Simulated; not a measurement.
Input (PBE0/6-31G*):

Input:
```yaml
crystal:
  periodic: [false, false, false]
  atoms:
    - {symbol: O, position_ang: [-1.26086241, -0.78307349, -0.05683635]}
    - {symbol: B, position_ang: [-0.17650904, -0.10962302, -0.00795656]}
    - {symbol: O, position_ang: [-0.11286221, 1.35319323, 0.00031994]}
    - {symbol: O, position_ang: [1.16142137, -0.70197318, 0.04694635]}
    - {symbol: H, position_ang: [0.74460991, 1.66252637, 0.30457658]}
    - {symbol: H, position_ang: [1.83636129, -0.05958372, -0.18823320]}
basis:
  gaussian:
    orbitals: 6-31G*
hamiltonian:
  xc: {name: PBE0}
total_charge: -1
```

Output:

```
WARN dft: RAYON_NUM_THREADS=1 ignored (pool sized by the plan → 1); use --threads N
Functional definition: PBE0
integrals: 0.02 GiB planned
647 factors; their error is unknown
mean field: 0.15 GiB planned
mean field evaluation 1: about -6842.3602 eV, gradient 4.3e1 eV
mean field evaluation 2: about -6834.9396 eV, gradient 7.6e1 eV
mean field evaluation 4: about -6845.7743 eV, gradient 2.7e0 eV
mean field evaluation 8: about -6845.7762 eV, gradient 2.4e-2 eV
mean field -6845.77621492 eV, -251.5776356647 hartree, gradient 7.8e-5 eV, S^2 0.000000; 0 other end points of the search recorded, 0 dependent functions left out
reference -6845.77622761 eV, -251.5776361309 hartree; 16, 16 occupied and 48, 48 virtual orbitals, 647 factors
Total energy: -6845.77622761 eV, -251.5776361309 hartree
```
